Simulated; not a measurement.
Computed with an electronic-structure code on PBE0-D4/def2-TZVP structures; ΔE is electronic, products minus reactants. CCSD(T)/CBS adds triple-zeta CCSD(T) − MP2 to the extrapolated MP2 energy (def2 sets, frozen cores). This one scheme is used for every species. DFT in def2-TZVPP. B3LYP here is the variant with VWN-RPA as its local correlation; programs differ in this. One conformer a species, not always the lowest.

Consider the formal hydrolysis of a C–C bond: `BNC(C)C` + H₂O → `BNC(C)O` + CH₄.

`BNC(C)C`:

```xyz
15

B    -0.999   -1.626    1.265
N    -0.838   -0.635    0.314
C     0.369    0.116    0.019
C     0.814   -0.121   -1.416
C     0.166    1.597    0.302
H    -0.062   -1.934    1.946
H    -2.071   -2.148    1.381
H    -1.624   -0.370   -0.264
H     1.136   -0.271    0.695
H     1.739    0.419   -1.631
H     0.981   -1.183   -1.600
H     0.053    0.231   -2.120
H    -0.128    1.756    1.341
H     1.082    2.160    0.109
H    -0.619    2.009   -0.341
```

H₂O:

Cartesian coordinates in Å:
```
O 0.284 0.066 -0.258
H -0.532 0.559 -0.148
H 0.248 -0.625 0.406
```

`BNC(C)O`:

Cartesian coordinates in Å:
```
B -1.566 -1.340 -0.099
N -0.351 -0.796 0.284
C 0.088 0.564 0.077
C 1.416 0.633 -0.639
O 0.255 1.234 1.306
H -1.794 -2.488 0.146
H -2.356 -0.638 -0.664
H 0.334 -1.360 0.770
H -0.692 1.046 -0.524
H 1.718 1.673 -0.769
H 2.185 0.125 -0.051
H 1.344 0.155 -1.617
H -0.581 1.192 1.779
```

CH₄:

Z-matrix (Å, degrees):
```
C
H 1 1.090
H 1 1.090 2 109.5
H 1 1.090 2 109.5 3 -120.0
H 1 1.090 2 109.5 3 120.0
```

```json
{"level": "PBE0-D4", "ΔE (kJ/mol)": "9.2", "difference from CCSD(T)/CBS": "-7.0"}
{"level": "B3LYP-D4", "ΔE (kJ/mol)": "5.3", "difference from CCSD(T)/CBS": "-10.9"}
{"level": "ωB97X-V", "ΔE (kJ/mol)": "5.4", "difference from CCSD(T)/CBS": "-10.8"}
{"level": "ωB97M-V", "ΔE (kJ/mol)": "7.3", "difference from CCSD(T)/CBS": "-8.9"}
{"level": "B2PLYP", "ΔE (kJ/mol)": "5.6", "difference from CCSD(T)/CBS": "-10.6"}
{"level": "PBE", "ΔE (kJ/mol)": "3.7", "difference from CCSD(T)/CBS": "-12.5"}
{"level": "r2SCAN", "ΔE (kJ/mol)": "2.7", "difference from CCSD(T)/CBS": "-13.5"}
{"level": "PBE0", "ΔE (kJ/mol)": "6.5", "difference from CCSD(T)/CBS": "-9.7"}
{"level": "B3LYP", "ΔE (kJ/mol)": "0.4", "difference from CCSD(T)/CBS": "-15.8"}
{"level": "HF/def2-TZVPP", "ΔE (kJ/mol)": "-1.4", "difference from CCSD(T)/CBS": "-17.6"}
{"level": "SCS-MP2/def2-TZVPP", "ΔE (kJ/mol)": "12.8", "difference from CCSD(T)/CBS": "-3.4"}
{"level": "CCSD(T)/def2-TZVPP", "ΔE (kJ/mol)": "11.9", "difference from CCSD(T)/CBS": "-4.3"}
{"level": "MP2/def2-QZVPP", "ΔE (kJ/mol)": "19.8", "difference from CCSD(T)/CBS": "3.6"}
{"level": "SCS-MP2/def2-QZVPP", "ΔE (kJ/mol)": "15.6", "difference from CCSD(T)/CBS": "-0.6"}
{"level": "HF/CBS(def2)", "ΔE (kJ/mol)": "-0.2", "difference from CCSD(T)/CBS": "-16.4"}
{"level": "CCSD/CBS(def2)", "ΔE (kJ/mol)": "15.8", "difference from CCSD(T)/CBS": "-0.4"}
{"level": "CCSD(T)/CBS", "ΔE (kJ/mol)": "16.2", "difference from CCSD(T)/CBS": "0"}
```

Largest T1 diagnostic among the species: 0.012.

The D4 term adds +4.8 kJ/mol with B3LYP and +2.8 kJ/mol with PBE0; it sums over pairs of atoms, weighted by their polarisabilities, and B3LYP, whose exchange is more repulsive, gets the larger term. In def2-TZVPP, CCSD(T) changes the Hartree–Fock value by +13.2 kJ/mol (the triples alone add +0.4 kJ/mol) and MP2 changes it by +18.3 kJ/mol.

CCSD(T)/CBS has its own doubt, a few kJ/mol and more with outer-core shells, so smaller differences from it don't rank the levels.

Wall times of runs on species here (3 to 15 atoms): B97M-V/def2-TZVPP single point (3 runs), 0.55 to 8.5 s each on 2 to 4 threads; PBE0-D4/def2-TZVP vibrational analysis (3 runs), 0.8 s to 2.9 min each on 2 to 4 threads; CCSD(T)/def2-QZVPP single point (2 runs), 1.4 to 4.8 s each on 2 threads; wB97X-V/def2-TZVPP single point (4 runs), 0.5 to 7.5 s each on 2 to 4 threads; PBE0-D4/def2-TZVP relaxation (4 runs), 0.8 to 24 s each on 2 to 4 threads; CCSD(T)/def2-TZVPP single point (4 runs), 0.3 s to 11 min each on 2 to 4 threads. The processor was Arm Neoverse V2 (where recorded). Some hosts were shared, and the program was a development build.
